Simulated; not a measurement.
Reactions of GeH₈OSi₂ (`[SiH3][O][GeH2][SiH3]`).

Calculated with an electronic-structure code (gas phase, PBE0-D4/def2-TZVP geometries, no zero-point term in ΔE). CCSD(T)/CBS adds triple-zeta CCSD(T) − MP2 to the extrapolated MP2 energy (def2 sets, frozen cores). This one scheme is used for every species. DFT in def2-TZVPP. B3LYP here is the variant with VWN-RPA as its local correlation; programs differ in this. For Ge outer-core shells are correlated without core-valence functions, which leaves a few kJ/mol of doubt a bond. Scalar relativity is left out up to krypton. Each species was taken in one conformer, which may not be the lowest.

| reaction | r2SCAN-D4 (eV) | B3LYP-D4 (eV) | PBE-D4 (eV) | ωB97X-V (eV) |
| --- | --- | --- | --- | --- |
| `[SiH3][O][GeH2][SiH3]` + `[OH][Al]([OH])[F]` → `[OH][Al]([F])[O][SiH3]` + `[SiH3][O][GeH3]` | -0.91 | -0.94 | -0.70 | -0.96 |
| `[SiH3][O][GeH2][SiH3]` + `O[SiH3]` → `[SiH3][O][GeH2][O][SiH3]` + SiH₄ | -0.44 | -0.49 | -0.30 | -0.51 |
| `[SiH3][O][GeH2][SiH3]` + HCl → `[SiH3][GeH2][Cl]` + `O[SiH3]` | -0.43 | -0.39 | -0.45 | -0.40 |
| `[SiH3][O][GeH2][SiH3]` + H₂S → `[SiH3][O][GeH2][SH]` + SiH₄ | -0.46 | -0.45 | -0.40 | -0.46 |
| `[SiH3][O][GeH2][SiH3]` + `OBF` → `FBO[SiH3]` + `[OH][GeH2][SiH3]` | 0.18 | 0.20 | 0.18 | 0.19 |
| `[SiH3][O][GeH2][SiH3]` + `[AlH2][SH]` → `[SiH3][O][GeH3]` + `[SiH3][AlH][SH]` | 0.04 | 0.08 | 0.02 | 0.06 |
| `[SiH3][O][GeH2][SiH3]` + `[SiH3]OBO[SiH3]` → `[SiH3][O][GeH2][O][SiH3]` + `[SiH3]BO[SiH3]` | 1.34 | 1.31 | 1.32 | 1.25 |
| `[SiH3][O][GeH2][SiH3]` + H₂O → `[OH][GeH2][O][SiH3]` + SiH₄ | -0.32 | -0.31 | -0.18 | -0.36 |
| `[SiH3][O][GeH2][SiH3]` + CH₃SH → `[SiH3][GeH2][CH2]S` + `O[SiH3]` | 0.50 | 0.55 | 0.42 | 0.54 |
| `[SiH3][O][GeH2][SiH3]` + H₂O → `[OH][GeH2][SiH3]` + `O[SiH3]` | 0.15 | 0.20 | 0.14 | 0.18 |

**Question.** Give the CCSD(T)/CBS values in the same order. (An estimate is asked.)

**Answer.** Computed: -0.96, -0.49, -0.38, -0.45, 0.20, 0.07, 1.28, -0.29, 0.46, 0.23 eV.

Largest T1 diagnostic: 0.014, for `[SiH3]BO[SiH3]`.

Wall-clock times of runs on species here (2 to 13 atoms): PBE-D4/def2-TZVPP single point (22 runs), 0.2 to 5.5 s each; r2SCAN-D4/def2-TZVPP single point (22 runs), 0.45 to 11 s each; PBE0-D4/def2-TZVP relaxation (22 runs), 0.6 s to 2 min each; PBE0-D4/def2-TZVP vibrational analysis (19 runs), 0.8 s to 4.1 min each. They ran on 2 to 8 threads of various AMD EPYC, Arm Neoverse and Intel Xeon processors (where recorded). Some hosts were shared, and the program was a development build.
